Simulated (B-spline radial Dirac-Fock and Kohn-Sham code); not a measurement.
**Magnetic form factor of the 5d shell of U²¹⁺**

System: uranium as U²¹⁺, configuration [Xe] 4f14 5d3.

Input of the calculation (task.json; shells as n, l, electrons):

```json
{"items": [{
  "Z": 92,
  "q": 21,
  "cfg": [[1, 0, 2], [2, 0, 2], [2, 1, 6], [3, 0, 2], [3, 1, 6], [3, 2, 10], [4, 0, 2], [4, 1, 6], [4, 2, 10], [4, 3, 14], [5, 0, 2], [5, 1, 6], [5, 2, 3]],
  "A": 238,
  "rrms": 5.8571,
  "do": ["scatter"],
  "s": [0.0, 0.09, 0.11, 0.13, 0.16, 0.2, 0.24, 0.29, 0.36, 0.44, 0.53, 0.65, 0.79, 0.96, 1.17, 1.43, 1.74, 2.12, 2.58, 3.14, 3.83, 4.67, 5.68],
  "pz": [0, 0.1, 0.2, 0.3, 0.4, 0.5, 0.6, 0.8, 1.0, 1.2, 1.4, 1.6, 1.8, 2.0, 2.5, 3.0, 4.0, 5.0, 7.0, 10.0, 15.0, 20.0, 30.0, 40.0, 60.0, 100.0],
  "hv_scatter": [1000, 5000, 8047.8, 10000, 17479.3, 30000, 100000, 1000000]
}]}
```

Command: `python xray_run.py task.json out`

Model: relativistic Hartree-Fock (Dirac-Fock) wave functions, averaged over the configuration. Program: an atomic code on a B-spline grid. ⟨j_K⟩ is the integral of the 5d radial density with the spherical Bessel function j_K(4πsr), s = sin θ/λ.

| s (Å⁻¹) | ⟨j0⟩ | ⟨j2⟩ | ⟨j4⟩ |
| --- | --- | --- | --- |
| 0 | 1.0000 | 0.0000 | 0.0000 |
| 0.09 | 0.9598 | 0.0160 | 0.0001 |
| 0.11 | 0.9404 | 0.0236 | 0.0002 |
| 0.13 | 0.9177 | 0.0324 | 0.0004 |
| 0.16 | 0.8775 | 0.0479 | 0.0008 |
| 0.2 | 0.8143 | 0.0716 | 0.0020 |
| 0.24 | 0.7421 | 0.0977 | 0.0039 |
| 0.29 | 0.6433 | 0.1317 | 0.0078 |
| 0.36 | 0.4984 | 0.1768 | 0.0166 |
| 0.44 | 0.3386 | 0.2175 | 0.0317 |
| 0.53 | 0.1850 | 0.2419 | 0.0542 |
| 0.65 | 0.0436 | 0.2350 | 0.0880 |
| 0.79 | -0.0287 | 0.1829 | 0.1208 |
| 0.96 | -0.0250 | 0.0966 | 0.1350 |
| 1.17 | 0.0230 | 0.0166 | 0.1110 |
| 1.43 | 0.0527 | -0.0114 | 0.0539 |

Radial moments of the shell: ⟨r²⟩ = 0.6851, ⟨r⁴⟩ = 0.6562, ⟨r⁶⟩ = 0.8106 in powers of bohr.
